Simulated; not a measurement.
Geometry optimisation, DFT PBE, scalar-relativistic, plane waves, PAW.

The input (input.yaml):

```yaml
crystal:
  lattice:
    - [8.591347, 0.0, 0.0]
    - [4.295674, 7.440325, 0.0]
    - [0.0, 0.0, 15.676537]
  atoms:
    - { symbol: Al, position: [0.1111111, 0.1111111, 0.0637896] }
    - { symbol: Al, position: [0.4444444, 0.1111111, 0.0637896] }
    - { symbol: Al, position: [0.7777778, 0.1111111, 0.0637896] }
    - { symbol: Al, position: [0.1111111, 0.4444444, 0.0637896] }
    - { symbol: Al, position: [0.4444444, 0.4444444, 0.0637896] }
    - { symbol: Al, position: [0.7777778, 0.4444444, 0.0637896] }
    - { symbol: Al, position: [0.1111111, 0.7777778, 0.0637896] }
    - { symbol: Al, position: [0.4444444, 0.7777778, 0.0637896] }
    - { symbol: Al, position: [0.7777778, 0.7777778, 0.0637896] }
    - { symbol: Al, position: [-0.1111111, 0.2222222, 0.2129468] }
    - { symbol: Al, position: [0.2222222, 0.2222222, 0.2129468] }
    - { symbol: Al, position: [0.5555556, 0.2222222, 0.2129468] }
    - { symbol: Al, position: [-0.1111111, 0.5555556, 0.2129468] }
    - { symbol: Al, position: [0.2222222, 0.5555556, 0.2129468] }
    - { symbol: Al, position: [0.5555556, 0.5555556, 0.2129468] }
    - { symbol: Al, position: [-0.1111111, 0.8888889, 0.2129468] }
    - { symbol: Al, position: [0.2222222, 0.8888889, 0.2129468] }
    - { symbol: Al, position: [0.5555556, 0.8888889, 0.2129468] }
    - { symbol: Al, position: [0.0, 0.0, 0.362104] }
    - { symbol: Al, position: [0.3333333, 0.0, 0.362104] }
    - { symbol: Al, position: [0.6666667, 0.0, 0.362104] }
    - { symbol: Al, position: [0.0, 0.3333333, 0.362104] }
    - { symbol: Al, position: [0.3333333, 0.3333333, 0.362104] }
    - { symbol: Al, position: [0.6666667, 0.3333333, 0.362104] }
    - { symbol: Al, position: [0.0, 0.6666667, 0.362104] }
    - { symbol: Al, position: [0.3333333, 0.6666667, 0.362104] }
    - { symbol: Al, position: [0.6666667, 0.6666667, 0.362104] }
    - { symbol: "N", position: [0.1579919, 0.3399095, 0.4514095] }
    - { symbol: O, position: [0.1579919, 0.3399095, 0.5266812] }
basis:
  ecutwfc: 420.0
kpoints:
  mp_grid: { grid: [2, 2, 1] }
hamiltonian:
  xc: pbe
scf:
  occupations: { method: fermi_dirac, width: 0.1 }
  lower_state_search: "off"
relax:
  f_tol: 0.03
  max_steps: 60
  adjacent_minimum: "off"
  constraints: [{ sites: [0, 1, 2, 3, 4, 5, 6, 7, 8] }]
```

Launched with:

```bash
$ dft run input.yaml --threads 2 --pin off --max-ram 5120MiB --backend cpu --events-out ev --progress --plain --runs-dir out
```

Task: Where does it end, and by what steps?

Result: It converged. Limits of this set-up: coarse k mesh, thin slab, slab without dipole correction. After 9 steps the energy has fallen by 0.677 eV; N28 moved furthest, 0.90 Å. Joined: Al25–N28.

| step | energy less start (eV) | largest force component (eV/Å) | accepted |
| --- | --- | --- | --- |
| 0 | 0.0000 | 3.721 | yes |
| 1 | -0.2742 | 0.640 | yes |
| 2 | -0.3255 | 1.773 | yes |
| 3 | -0.4166 | 0.656 | yes |
| 4 | -0.4853 | 1.056 | yes |
| 5 | -0.5883 | 0.840 | yes |
| 6 | -0.6469 | 0.450 | yes |
| 7 | -0.6753 | 0.035 | yes |
| 8 | -0.6753 | 0.035 | yes |
| 9 | -0.6765 | 0.007 | yes |

```xyz
29
Lattice="8.5913 0.0000 0.0000 4.2957 7.4403 0.0000 0.0000 0.0000 15.6765" Properties=species:S:1:pos:R:3
Al 1.432 0.827 1.000
Al 4.296 0.827 1.000
Al 7.159 0.827 1.000
Al 2.864 3.307 1.000
Al 5.728 3.307 1.000
Al 8.591 3.307 1.000
Al 4.296 5.787 1.000
Al 7.159 5.787 1.000
Al 10.023 5.787 1.000
Al -0.021 1.638 3.331
Al 2.864 1.633 3.345
Al 5.748 1.638 3.331
Al 1.417 4.140 3.344
Al 4.310 4.140 3.344
Al 7.160 4.114 3.336
Al 2.864 6.633 3.330
Al 5.714 6.618 3.337
Al 8.605 6.618 3.337
Al 0.014 -0.014 5.723
Al 2.864 -0.051 5.675
Al 5.714 -0.014 5.723
Al 1.308 2.403 5.690
Al 4.420 2.403 5.690
Al 7.159 2.490 5.726
Al 2.864 5.098 5.690
Al 5.766 4.977 5.676
Al 8.553 4.977 5.676
N 2.864 3.301 6.620
O 2.864 3.300 7.923
```

Whether the end is a true minimum wasn't checked by a vibrational analysis.

Run time: 2.4 min on 2 threads of Arm Neoverse N1 (shared host), peak memory 1.4 GiB.
